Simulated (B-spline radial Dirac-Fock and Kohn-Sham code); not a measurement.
## The free flerovium atom: differential elastic cross section for positrons at 4.4 keV

Method: relativistic (Dirac) partial waves in the static field of the Dirac-Fock atom, without polarisation or absorption potentials. Computed with an atomic code on a B-spline grid.

```tsv
θ (°)	dσ/dΩ (Å²/sr)
0	107
10	2.18
20	0.314
30	0.101
40	0.0452
50	0.0241
60	0.0144
70	0.00934
80	0.00648
90	0.00475
100	0.00365
110	0.00292
120	0.00243
130	0.00209
140	0.00185
150	0.00169
160	0.00159
170	0.00153
180	0.00151
```

Q: What integrated cross sections go with this distribution?

A: The total elastic cross section is 1.72 Å², the first transport cross section 0.0816 Å² and the second, weighted with (3/2) sin²θ, 0.162 Å². The mean deflection is ⟨1 − cos θ⟩ = 0.0475, and 0.97 % of the collisions scatter beyond 90°.

Phase shifts modulo π (rad) for κ = −1 to −5: 0.620, -1.314, -0.410, 0.270, 0.789.
